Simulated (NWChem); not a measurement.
|  | SMILES | formula | geometry optimised at |
|---|---|---|---|
| A | N[Te]Br | NH2TeBr | PBE0/def2-SVP |
| B | [NH]=[Zr]([F])[F] | ZrNHF2 | PBE0/def2-SVP |
| C | [OH][Cd][OH] | CdH2O2 | PBE0/def2-SVP |
| D | [CH3][Ga]([F])[Br] | CH3BrFGa | PBE0/def2-SVP |

Q: Rank by static isotropic polarisability, lowest first, as NWChem gives it at PBE/def2-SVPD; def2 core potentials past Kr. Flexible species stand in one conformer each, which need not be the lowest.

A: C (42.0 bohr³), B (46.3 bohr³), D (64.6 bohr³), A (77.4 bohr³)
